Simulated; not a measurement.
Consider the isomerisation: `ClC1=N[SiH2]1` → `N#C[SiH2]Cl`.

Program: an electronic-structure code. Geometries: PBE0-D4/def2-TZVP. ΔE: electronic, gas phase. CCSD(T)/CBS is the MP2 limit (def2-TZVPP, def2-QZVPP) plus CCSD(T) − MP2 in def2-TZVPP, frozen cores.

```csv
species,CCSD(T)/CBS(def2) energy (Eh)
`ClC1=N[SiH2]1`,-842.74843
`N#C[SiH2]Cl`,-842.84721
```

(1) Work out ΔE.

(2) What do rigid-rotor, harmonic-oscillator terms from PBE0-D4/def2-TZVP frequencies (298.15 K, 1 bar) make of the CCSD(T)/CBS value? (Estimate.)

Largest T1 diagnostic among the species: 0.015.

## Answers

(1) ΔE = (-842.84721) − (-842.74843) = -0.09878 Eh = -2.69 eV.

(2) The program gave: ΔZPE = 0.00 eV, ΔH = -2.67 eV, ΔS = 13 J/(mol·K), ΔG = -2.71 eV.

From r2SCAN to r2SCAN0 (25 % exact exchange), in def2-TZVPP and without D4, ΔE moves by −0.07 eV. In def2-TZVPP, CCSD(T) changes the Hartree–Fock value by +0.42 eV (the triples alone add +0.09 eV) and MP2 changes it by +0.37 eV.

Wall-clock times of runs on species here (6 atoms): PBE0-D4/def2-TZVPP single point (2 runs), 2.1 to 2.2 s each; PBE0-D4/def2-TZVP vibrational analysis (2 runs), 52 to 61 s each. They ran on 2 threads of Arm Neoverse V2 (where recorded). Some hosts were shared with other jobs. The program was a development build.
